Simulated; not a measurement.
Input (CCSD(T)/def2-SVPD):

Input:
```yaml
crystal:
  periodic: [false, false, false]
  atoms:
    - {symbol: V, position_ang: [0.04273859, -0.00790214, -0.00722984]}
    - {symbol: F, position_ang: [1.73391132, -0.32059119, -0.29331565]}
    - {symbol: F, position_ang: [-0.80470041, -0.40849445, 1.47945591]}
    - {symbol: F, position_ang: [-1.03843175, 0.74927999, -1.16766401]}
basis:
  gaussian:
    orbitals: def2-SVPD
total_charge: 1
magnetization: {spin_polarized: true, initial_magnetization: 1}
correlation: {method: ccsd_t, electrons: outside_noble_gas}
```

Output:

```
Functional definition: HF
integrals: 0.23 GiB planned
1030 factors; integrals over basis functions are off by at most 1.1e-3 eV
mean field: 0.54 GiB planned
mean field evaluation 1: about -33734.6128 eV, gradient 7.1e1 eV
mean field evaluation 2: about -33734.6893 eV, gradient 7.1e1 eV
mean field evaluation 4: about -33755.5394 eV, gradient 1.9e1 eV
mean field evaluation 8: about -33757.3644 eV, gradient 5.7e-1 eV
mean field evaluation 16: about -33757.4399 eV, gradient 3.0e-4 eV
mean field evaluation 32: about -33757.5154 eV, gradient 2.0e-2 eV
mean field evaluation 64: about -33757.2280 eV, gradient 5.7e-1 eV
mean field evaluation 96: about -33756.5635 eV, gradient 3.7e0 eV
mean field evaluation 128: about -33757.4399 eV, gradient 3.2e-3 eV
mean field evaluation 160: about -33757.5136 eV, gradient 7.7e-2 eV
mean field evaluation 192: about -33756.9670 eV, gradient 3.3e-1 eV
mean field evaluation 224: about -33757.4416 eV, gradient 1.6e0 eV
mean field evaluation 256: about -33757.5597 eV, gradient 9.0e-2 eV
mean field evaluation 288: about -33752.3441 eV, gradient 8.1e0 eV
mean field evaluation 320: about -33757.4551 eV, gradient 2.3e0 eV
mean field evaluation 352: about -33747.7090 eV, gradient 4.4e1 eV
mean field evaluation 384: about -33754.0125 eV, gradient 4.2e0 eV
mean field evaluation 416: about -33756.7375 eV, gradient 6.7e-2 eV
mean field evaluation 448: about -33746.6513 eV, gradient 4.2e1 eV
mean field evaluation 480: about -33754.7682 eV, gradient 4.4e-1 eV
mean field evaluation 512: about -33746.2739 eV, gradient 4.3e1 eV
mean field evaluation 544: about -33755.1506 eV, gradient 5.3e-1 eV
mean field evaluation 576: about -33756.0102 eV, gradient 2.6e0 eV
mean field evaluation 608: about -33756.8883 eV, gradient 3.5e-1 eV
mean field evaluation 640: about -33755.7983 eV, gradient 2.3e-1 eV
mean field evaluation 672: about -33756.1401 eV, gradient 1.2e-1 eV
mean field evaluation 704: about -33756.1000 eV, gradient 1.4e0 eV
mean field evaluation 736: about -33756.2321 eV, gradient 9.3e-1 eV
mean field evaluation 768: about -33756.3439 eV, gradient 9.3e-1 eV
mean field evaluation 800: about -33753.7992 eV, gradient 6.1e-1 eV
mean field evaluation 832: about -33746.4520 eV, gradient 4.5e1 eV
mean field evaluation 864: about -33756.2534 eV, gradient 6.4e-2 eV
mean field evaluation 896: about -33754.5162 eV, gradient 4.7e0 eV
mean field evaluation 928: about -33756.6647 eV, gradient 1.3e-1 eV
mean field evaluation 960: about -33754.9031 eV, gradient 1.3e-3 eV
mean field evaluation 992: about -33756.2956 eV, gradient 2.1e0 eV
mean field evaluation 1024: about -33756.5061 eV, gradient 1.0e0 eV
mean field evaluation 1056: about -33755.7749 eV, gradient 5.0e0 eV
mean field evaluation 1088: about -33753.5317 eV, gradient 3.8e-1 eV
mean field evaluation 1120: about -33755.7843 eV, gradient 1.2e0 eV
mean field evaluation 1152: about -33755.8626 eV, gradient 4.2e-4 eV
mean field evaluation 1184: about -33753.4603 eV, gradient 3.6e-1 eV
mean field evaluation 1216: about -33753.8900 eV, gradient 1.6e-2 eV
mean field evaluation 1248: about -33755.8453 eV, gradient 3.0e-3 eV
mean field evaluation 1280: about -33748.8413 eV, gradient 1.7e1 eV
mean field evaluation 1312: about -33749.5370 eV, gradient 1.7e1 eV
mean field evaluation 1344: about -33752.4494 eV, gradient 2.4e1 eV
mean field evaluation 1376: about -33757.5153 eV, gradient 2.4e-2 eV
mean field evaluation 1408: about -33755.0700 eV, gradient 4.8e-2 eV
mean field evaluation 1440: about -33757.1803 eV, gradient 7.0e-3 eV
mean field evaluation 1472: about -33756.2535 eV, gradient 2.2e-3 eV
mean field evaluation 1504: about -33754.8927 eV, gradient 1.4e0 eV
mean field evaluation 1536: about -33754.9079 eV, gradient 1.8e0 eV
mean field evaluation 1568: about -33754.5110 eV, gradient 2.1e-1 eV
mean field evaluation 1600: about -33749.2078 eV, gradient 3.3e1 eV
mean field evaluation 1632: about -33757.3148 eV, gradient 7.2e-4 eV
mean field evaluation 1664: about -33757.1824 eV, gradient 2.4e-1 eV
mean field evaluation 1696: about -33756.9843 eV, gradient 1.2e-2 eV
mean field evaluation 1728: about -33755.8502 eV, gradient 1.1e-1 eV
mean field evaluation 1760: about -33755.1661 eV, gradient 1.8e0 eV
mean field evaluation 1792: about -33754.8024 eV, gradient 7.6e0 eV
mean field evaluation 1824: about -33749.5219 eV, gradient 3.1e1 eV
mean field evaluation 1856: about -33750.3255 eV, gradient 2.1e1 eV
mean field evaluation 1888: about -33744.0488 eV, gradient 4.2e1 eV
mean field evaluation 1920: about -33754.5698 eV, gradient 5.8e-1 eV
mean field evaluation 1952: about -33757.2306 eV, gradient 2.7e0 eV
mean field evaluation 1984: about -33756.8273 eV, gradient 2.7e0 eV
mean field evaluation 2016: about -33757.4726 eV, gradient 2.7e-1 eV
mean field evaluation 2048: about -33756.1313 eV, gradient 4.8e-4 eV
mean field evaluation 2080: about -33754.1149 eV, gradient 4.7e-4 eV
mean field -33757.56402731 eV, -1240.5675963048 hartree, gradient 2.0e-6 eV, S^2 1.628733; 45 other end points of the search recorded, 0 dependent functions left out
determinant -33757.56402731 eV, -1240.5675963048 hartree, with singles and doubles -33776.87354776 eV, -1241.2772080929 hartree
determinant -33757.51536082 eV, -1240.5658078445 hartree, with singles and doubles -33777.68428844 eV, -1241.3070022635 hartree
determinant -33757.43990922 eV, -1240.5630350491 hartree, with singles and doubles -33777.75254820 eV, -1241.3095107632 hartree
determinant -33757.38987476 eV, -1240.5611963166 hartree, with singles and doubles -33777.15292259 eV, -1241.2874749285 hartree
determinant -33757.32905173 eV, -1240.5589611116 hartree, with singles and doubles -33777.16567990 eV, -1241.2879437511 hartree
determinant -33757.31483605 eV, -1240.5584386950 hartree, with singles and doubles -33777.48220852 eV, -1241.2995759632 hartree
determinant -33757.18030200 eV, -1240.5534946599 hartree, with singles and doubles -33777.25681917 eV, -1241.2912930576 hartree
determinant -33757.13191813 eV, -1240.5517165853 hartree, with singles and doubles -33777.27122790 eV, -1241.2918225684 hartree
determinant -33756.98432800 eV, -1240.5462927482 hartree, with singles and doubles -33777.62934432 eV, -1241.3049831043 hartree
determinant -33756.89320856 eV, -1240.5429441705 hartree, with singles and doubles -33777.06099690 eV, -1241.2840967218 hartree
determinant -33756.66479118 eV, -1240.5345499867 hartree, with singles and doubles -33774.22286691 eV, -1241.1797973685 hartree
determinant -33756.25345291 eV, -1240.5194335841 hartree, with singles and doubles -33774.55286875 eV, -1241.1919247125 hartree
determinant -33756.14926683 eV, -1240.5156048161 hartree, with singles and doubles -33775.04355891 eV, -1241.2099572430 hartree
determinant -33756.13127799 eV, -1240.5149437384 hartree, with singles and doubles -33773.70908133 eV, -1241.1609160965 hartree
determinant -33755.86260455 eV, -1240.5050701719 hartree, with singles and doubles -33773.58216149 eV, -1241.1562518784 hartree
determinant -33755.85072816 eV, -1240.5046337223 hartree, with singles and doubles -33773.50520730 eV, -1241.1534238642 hartree
determinant -33755.84528613 eV, -1240.5044337315 hartree, with singles and doubles -33773.48078325 eV, -1241.1525262968 hartree
determinant -33755.84136035 eV, -1240.5042894619 hartree, with singles and doubles -33773.56158826 eV, -1241.1554958265 hartree
determinant -33755.76663262 eV, -1240.5015432683 hartree, with singles and doubles -33774.65232765 eV, -1241.1955797595 hartree
determinant -33755.61860841 eV, -1240.4961034792 hartree, with singles and doubles -33774.16561983 eV, -1241.1776935770 hartree
determinant -33755.51252432 eV, -1240.4922049606 hartree, with singles and doubles -33774.78835723 eV, -1241.2005787543 hartree
determinant -33755.36080748 eV, -1240.4866294697 hartree, with singles and doubles -33773.92084736 eV, -1241.1686983549 hartree
determinant -33755.29221484 eV, -1240.4841087365 hartree, with singles and doubles -33773.89155967 eV, -1241.1676220518 hartree
determinant -33755.26041996 eV, -1240.4829402961 hartree, with singles and doubles -33773.84193833 eV, -1241.1657985014 hartree
determinant -33755.07009417 eV, -1240.4759459524 hartree, with singles and doubles -33775.34478563 eV, -1241.2210271211 hartree
determinant -33754.95256760 eV, -1240.4716269307 hartree, with singles and doubles -33775.28080112 eV, -1241.2186757334 hartree
determinant -33754.90311666 eV, -1240.4698096420 hartree, with singles and doubles -33773.89071932 eV, -1241.1675911697 hartree
determinant -33754.51189444 eV, -1240.4554324908 hartree, with singles and doubles -33773.60621821 eV, -1241.1571359469 hartree
determinant -33754.27720063 eV, -1240.4468076523 hartree, with singles and doubles -33773.28748421 eV, -1241.1454226883 hartree
determinant -33754.11485648 eV, -1240.4408416148 hartree, with singles and doubles -33772.97316069 eV, -1241.1338715119 hartree
determinant -33757.56402731 eV, -1240.5675963048 hartree, with singles and doubles -33776.93256840 eV, -1241.2793770615 hartree
determinant -33757.51536082 eV, -1240.5658078445 hartree, with singles and doubles -33777.70665883 eV, -1241.3078243601 hartree
determinant -33757.43990922 eV, -1240.5630350491 hartree, with singles and doubles -33777.77386647 eV, -1241.3102941954 hartree
determinant -33757.38987476 eV, -1240.5611963166 hartree, with singles and doubles -33777.22017602 eV, -1241.2899464466 hartree
determinant -33757.32905173 eV, -1240.5589611116 hartree, with singles and doubles -33777.21268265 eV, -1241.2896710705 hartree
determinant -33757.31483605 eV, -1240.5584386950 hartree, with singles and doubles -33777.50318929 eV, -1241.3003469926 hartree
determinant -33757.18030200 eV, -1240.5534946599 hartree, with singles and doubles -33777.24046364 eV, -1241.2906920029 hartree
determinant -33757.56402731 eV, -1240.5675963048 hartree, with singles and doubles -33777.55564127 eV, -1241.3022745672 hartree
determinant -33757.51536082 eV, -1240.5658078445 hartree, with singles and doubles -33777.71050094 eV, -1241.3079655549 hartree
determinant -33757.43990922 eV, -1240.5630350491 hartree, with singles and doubles -33777.78189579 eV, -1241.3105892676 hartree
determinant -33757.31483605 eV, -1240.5584386950 hartree, with singles and doubles -33777.50704397 eV, -1241.3004886494 hartree
determinant -33757.18030200 eV, -1240.5534946599 hartree, with singles and doubles -33777.69473973 eV, -1241.3073863413 hartree
determinant -33757.13191813 eV, -1240.5517165853 hartree, with singles and doubles -33777.61066647 eV, -1241.3042967059 hartree
determinant -33756.98432800 eV, -1240.5462927482 hartree, with singles and doubles -33777.76832143 eV, -1241.3100904189 hartree
12 core orbitals not correlated
reference -33757.43990922 eV, -1240.5630350491 hartree; 13, 12 occupied and 78, 79 virtual orbitals, 1030 factors
second order -21.23831891 eV of doubles, -0.00000000 eV of singles
coupled cluster: 0.64 GiB planned
cycle   1  -20.34197917 eV  change    7.4e-6 eV  update   4.7e-6
perturbative correction -1.39740276 eV, -0.0513536042 hartree
Total energy: -33779.17929114 eV, -1241.3619425995 hartree
```

This state (charge 1, doublet) is run at the relaxed B3LYP-D3(BJ)/def2-TZVP geometry of the species with charge 0 and multiplicity 3. The reference is not the lowest UHF solution (S² 1.63) but the determinant with the lowest CCSD energy of those tried: a saddle point of the UHF energy with respect to orbital rotations, with S² 0.764 and a T1 diagnostic of 0.043.
